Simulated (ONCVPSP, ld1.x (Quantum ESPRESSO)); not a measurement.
Pseudopotentials across the periodic table

Generated with ld1.x 7.5 (TM, RRKJ, ultrasoft, PAW), atompaw 4.2 or ONCVPSP 4.0.1. The cutoff is in Ry: for ld1.x and atompaw files where the sum of valence levels is converged to 10 mRy in a Bessel basis, for ONCV files where the hardest occupied wave has 1 mHa per electron of residual kinetic energy. The error is the largest all-electron minus pseudo excitation energy over each file’s own test configurations (ionisations up to +4, promotions, holes and added fractions of an electron), all of which were solved. The labels leave out finer settings (local radius, basis sizes, second energies), which also bear on the numbers. Spin-polarised tests are not counted. The rows are a selection from randomly drawn settings: files with unsolved tests, undetermined cutoffs or missed reference levels are left out.

A true bound ghost makes a file unfit for plane-wave use even where its test errors are small: the radial tests pick states by their node count and pass the ghost by.

```tsv
element	potential	cutoff (Ry)	largest error (meV)	bound ghosts
Cl	ONCV, PBE, scalar-relativistic, rc 1.15/1.55/1.20 (spd), local smoothed, core correction yes, reference 3s2 3p5, qcut 6.4/5.1/8.9, projectors 2/2/2	32	-70	none
K	ONCV, revPBE, scalar-relativistic, rc 2.55/1.25/2.00 (spd), local smoothed, core correction yes, reference 3s2 3p6 4s1, qcut 4/6.7/4.8, projectors 2/2/1	39	+23	none
V	ONCV, PBE, scalar-relativistic, rc 1.40/1.60/2.05 (spd), local smoothed, core correction no, reference 3s2 3p6 3d3 4s0.5, qcut 11.2/8.5/8.6, projectors 2/3/3	72	+3.5	none
Ge	TM, PBE, scalar-relativistic, rc 1.70/2.25/2.20 (spd), local smoothed, core correction yes, reference 4s2 4p2	18	-243	none
Xe	ONCV, PBE, scalar-relativistic, rc 1.20/1.50/0.90 (spd), local smoothed, core correction yes, reference 4s2 4p6 4d10 5s2 5p6, qcut 11.5/7.8/11.6, projectors 2/2/2	121	-21	p
Ir	RRKJ, LDA (PZ), scalar-relativistic, rc 1.04/1.90/2.20/2.34 (spdf), local s, core correction yes, reference 5s2 5p6 5d6 6s0 6p0	140	+247	none
Po	ONCV, PBE, scalar-relativistic, rc 1.95/2.15/1.55 (spd), local smoothed, core correction yes, reference 5d10 6s2 6p4, qcut 2.8/4/10.9, projectors 2/1/2	56	-193	s, p
```

Q: Fill in the row for Ta: ONCV, PW91, scalar-relativistic, rc 2.14/1.80/2.25 (spd), local smoothed, core correction yes, reference 5s2 5p6 5d4 6s1, qcut 8.8/9.5/6.5, projectors 2/2/2.

A: cutoff 50 Ry, largest error +2.1 meV, bound ghosts: none.

Run times: 8 timed runs behind this took 2.3 to 5.3 s of wall time each (median 3.2 s), on one thread (processor not recorded).
